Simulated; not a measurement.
`CSC[SiH3]` and `CSC[SeH]` differ in one atom or group.

PBE0-D4/def2-TZVP geometries, multiplicity 1. Each molecule was computed in one conformer, which needn't be the lowest.

Scalar relativity is left out up to krypton. Spin–orbit coupling is left out; it splits and shifts lone-pair levels of the heavy atoms by tenths of an eV.

| property | `CSC[SiH3]` |
| --- | --- |
| HOMO energy (PBE0/def2-TZVPP) / eV | -6.39 |
| LUMO energy (PBE0/def2-TZVPP) / eV | 0.44 |
| HOMO energy (ωB97M-V/def2-TZVPP) / eV | -8.62 |
| HOMO energy (B3LYP/def2-TZVPP) / eV | -6.17 |
| HOMO–LUMO gap (B3LYP/def2-TZVPP) / eV | 6.37 |
| size of the dipole moment (PBE/def2-TZVPP) / D | 1.84 |

Give the same properties after the change, and the shifts. (An estimate is asked.)

The calculation gave: 
```json
{"property": "HOMO energy (PBE0/def2-TZVPP) / eV", "`CSC[SeH]`": "-6.42", "shift": "-0.03"}
{"property": "LUMO energy (PBE0/def2-TZVPP) / eV", "`CSC[SeH]`": "-0.25", "shift": "-0.69"}
{"property": "HOMO energy (ωB97M-V/def2-TZVPP) / eV", "`CSC[SeH]`": "-8.57", "shift": "0.05"}
{"property": "HOMO energy (B3LYP/def2-TZVPP) / eV", "`CSC[SeH]`": "-6.20", "shift": "-0.03"}
{"property": "HOMO–LUMO gap (B3LYP/def2-TZVPP) / eV", "`CSC[SeH]`": "5.69", "shift": "-0.68"}
{"property": "size of the dipole moment (PBE/def2-TZVPP) / D", "`CSC[SeH]`": "0.82", "shift": "-1.02"}
```

Dipoles are sizes alone; their direction can turn.

Positive LUMOs are unbound, so they and the gaps depend on the basis.

B3LYP here is the variant with VWN-RPA as its local correlation; programs differ in this.

Wall times of runs on species here (10 to 12 atoms): PBE0-D4/def2-TZVPP single point (2 runs), 3.1 to 3.3 s each; B97M-V/def2-TZVPP single point, 9 s; wB97M-V/def2-TZVPP single point (2 runs), 12 s each; PBE0-D4/def2-TZVP relaxation (2 runs), 16 to 30 s each; PBE0-D4/def2-TZVP vibrational analysis, 2.2 min. They ran on 4 threads of Arm Neoverse V1 or Arm Neoverse V2. The hosts were shared with other jobs. The program was a development build.
